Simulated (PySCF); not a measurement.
Compound: chlorodimethylsilane, C2H7ClSi.
SMILES: `C[SiH](C)Cl`

Level of theory: EOM-IP-CCSD/aug-cc-pVDZ in PySCF, restricted Hartree–Fock reference, frozen core, non-relativistic, gas phase, PBE0-D3(BJ)/def2-SVP geometry.

Hartree–Fock orbital energies give these Koopmans values (eV): HOMO 11.68, HOMO-1 11.77, HOMO-2 13.15, HOMO-3 13.33, HOMO-4 13.51, HOMO-5 15.11, HOMO-6 15.25, HOMO-7 15.71.

Problem. What vertical ionisation energies does EOM-IP-CCSD give?

Solution. 
```json
{"leading hole (HF orbital)": "HOMO", "Koopmans (eV)": "11.68", "EOM-IP-CCSD (eV)": "10.80", "change (eV)": "-0.88", "one-hole share": "0.95"}
{"leading hole (HF orbital)": "HOMO-1", "Koopmans (eV)": "11.77", "EOM-IP-CCSD (eV)": "10.95", "change (eV)": "-0.82", "one-hole share": "0.95"}
{"leading hole (HF orbital)": "HOMO-2", "Koopmans (eV)": "13.15", "EOM-IP-CCSD (eV)": "12.20", "change (eV)": "-0.95", "one-hole share": "0.95"}
{"leading hole (HF orbital)": "HOMO-3", "Koopmans (eV)": "13.33", "EOM-IP-CCSD (eV)": "12.41", "change (eV)": "-0.92", "one-hole share": "0.95"}
{"leading hole (HF orbital)": "HOMO-4", "Koopmans (eV)": "13.51", "EOM-IP-CCSD (eV)": "12.66", "change (eV)": "-0.85", "one-hole share": "0.95"}
{"leading hole (HF orbital)": "HOMO-5", "Koopmans (eV)": "15.11", "EOM-IP-CCSD (eV)": "14.16", "change (eV)": "-0.95", "one-hole share": "0.95"}
{"leading hole (HF orbital)": "HOMO-6", "Koopmans (eV)": "15.25", "EOM-IP-CCSD (eV)": "14.29", "change (eV)": "-0.96", "one-hole share": "0.95"}
{"leading hole (HF orbital)": "HOMO-7", "Koopmans (eV)": "15.71", "EOM-IP-CCSD (eV)": "14.73", "change (eV)": "-0.98", "one-hole share": "0.95"}
```

Problem. Does the order of the lines follow the orbital energies?

Solution. Yes, no two lines change places. The corrections run from -0.98 to -0.82 eV, with a mean of -0.91 eV over the 8 lines; no line lies above its Koopmans value.

Problem. At what kinetic energies would He II light (40.81 eV) eject these electrons?

Solution. 30.01 eV (HOMO), 29.86 eV (HOMO-1), 28.61 eV (HOMO-2), 28.40 eV (HOMO-3), 28.15 eV (HOMO-4), 26.65 eV (HOMO-5), 26.52 eV (HOMO-6), 26.08 eV (HOMO-7).

Problem. What total energy has the lowest final state, and which wavelength reaches it?

Solution. E(CCSD) + ionisation energy = -828.94888 + 0.39678 = -828.55210 Eh, at the geometry of the initial state. The threshold wavelength is 1239.84 eV nm/10.80 eV = 114.8 nm.

Lines less than 0.15 eV apart could change places at a higher level. One root was sought for each valence orbital with −ε under 21 eV, eight at most, so deeper holes and satellites are missing; no vibrational structure.

Time: 4.6 min; peak memory 2.9 GiB. Hardware: an Arm Neoverse V1 with one thread, no GPU, on a shared host.
